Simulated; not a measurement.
Values are calculated unless marked as measured or tabulated.
Question: These are the eigenvalues of the occupied orbitals of an atom or ion with whole-number occupations (hartree). Level of theory: Dirac Kohn-Sham, PBE, spin-unpolarised, spherical densities, finite nucleus; Fermi nuclear charge, rms radius of each element as measured or else 0.836 A^(1/3) + 0.57 fm (a radial shooting solver on a logarithmic mesh with Libxc functionals).

1s1/2: -4965.054
2s1/2: -950.2485
2p1/2: -919.6299
2p3/2: -726.1149
3s1/2: -244.5938
3p1/2: -230.3126
3p3/2: -184.9900
3d3/2: -162.3817
3d5/2: -153.5390
4s1/2: -64.50127
4p1/2: -57.87711
4p3/2: -45.68868
4d3/2: -35.17681
4d5/2: -32.98892
4f5/2: -19.14082
4f7/2: -18.54124
5s1/2: -14.64458
5p1/2: -11.94027
5p3/2: -8.84560
5d3/2: -4.87568
5d5/2: -4.41576
6s1/2: -2.02797
6p1/2: -1.23487
6p3/2: -0.76459
5f5/2: -0.15732
7s1/2: -0.14279
5f7/2: -0.09853
6d3/2: -0.03342

Which element is it, and in what charge state? The configuration may be excited. Open shells, if any, fill j = l - 1/2 first.

Answer: Z = 98, californium, charge 0: Cf in [Rn] 5f10 6d1 7s1. The list shows which subshells hold electrons but not how many an open one holds; the 1s level, -4965.1 hartree, gives Z - s = 99.6 by -(Z - s)^2/2, which with screening and relativity narrows Z to a few neighbours, and the depths of the outer levels then fix element, charge and occupations together.

Time and hardware: the calculation behind this needed 0.25 s (wall time) on one thread (processor not recorded).
